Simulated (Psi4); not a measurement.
Here is a job for Psi4.
```
memory 2 GB

molecule {
0 2
  O    -1.03300099   -0.39412693   -0.00168439
  C    -0.02709385    0.41048045   -0.01284311
  O     1.15649400    0.25596664    0.00752085
  H    -0.82538098   -1.35760035    0.03036691
}

set basis def2-svp
set reference uks

energy('cam-b3lyp')
print_variables()
```

What does this run give for the <S^2>, number of basis functions, total energy, nuclear repulsion energy?


```yaml
"<S^2>": 0.753
number_of_basis_functions: 47
total_energy: -188.8825 Eh
nuclear_repulsion_energy: 63.4092 Eh
```

These values belong to the state on which the SCF converged, which isn't shown to be the lowest.
